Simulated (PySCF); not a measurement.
Bonds: Ni1-C2 1.811 Å, Ni1-C4 1.809 Å, Ni1-C6 1.811 Å, Ni1-C8 1.811 Å, C2-O3 1.138 Å, C4-O5 1.138 Å, C6-O7 1.138 Å, C8-O9 1.138 Å.

Geometry: PBE0-D3(BJ)/def2-SVP; GIAO absolute shieldings from PySCF 2.14, gas phase, non-relativistic, averaged over equivalent atoms.

At PBE0/pcSseg-1 (pcSseg-2 on Ni) (209 basis functions, about 40 core-seconds):
```csv
atoms,σ (ppm)
Ni1,-1777.9
C2/C4/C6/C8,-22.4
O3/O5/O7/O9,-80.7
```

Task: Estimate the result of repeating the calculation with B3LYP/pcSseg-1 (pcSseg-2 on Ni).

Result: 
```json
{"atoms": "Ni1", "σ at B3LYP/pcSseg-1 (pcSseg-2 on Ni)": "-1762.0", "change": "+15.9"}
{"atoms": "C2/C4/C6/C8", "σ at B3LYP/pcSseg-1 (pcSseg-2 on Ni)": "-26.5", "change": "-4.1"}
{"atoms": "O3/O5/O7/O9", "σ at B3LYP/pcSseg-1 (pcSseg-2 on Ni)": "-81.3", "change": "-0.6"}
```

The largest change is at Ni1 (Ni bonded to 4 C). Cost: 209 basis functions, roughly 80 core-seconds.
